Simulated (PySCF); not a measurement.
## How methods differ on the ionisation energy of Es⁶⁸⁺

Es⁶⁸⁺ [Ar] 3d10 4s2 4p1 (2P) → Es⁶⁹⁺ [Ar] 3d10 4s2 (1S), as a difference of total energies. Calculation: PySCF 2.14, in an uncontracted even-tempered set (17 s from 11 bohr⁻², ratio 2.5; 14 p from 15 bohr⁻², ratio 2.5; 7 d from 26 bohr⁻², ratio 2.5; 4 f from 69 bohr⁻², ratio 2.7; 4 g from 100 bohr⁻², ratio 2.7); the spin-free X2C one-electron Hamiltonian (Gaussian nucleus). Correlated levels: outer shells: [Ne] frozen; virtual orbitals above 40 to 60 times the deepest correlated orbital energy dropped. The calculations carry no spin-orbit coupling.

| method | ionisation energy (eV) |
| --- | --- |
| UHF | 5008.7 |
| LDA | 5012.2 |
| PBE | 5011.7 |
| PBE0 | 5011.2 |
| r2SCAN | 5010.9 |
| BLYP | 5012.6 |
| TPSS | 5010.9 |
| MP2 (outer shells) | 5009.8 |
| SCS-MP2 (outer shells) | 5009.7 |

A first-order spin-orbit estimate (lowest level to lowest level, LS coupling) adds 270.0 eV.

Breit and QED terms and the two-electron picture change are absent.

First order in ζ underestimates the shift of j = l − 1/2 levels at high Z.

For comparison: 5350 ± 50 eV (theoretical estimate listed by NIST; NIST Atomic Spectra Database, ionization energies).
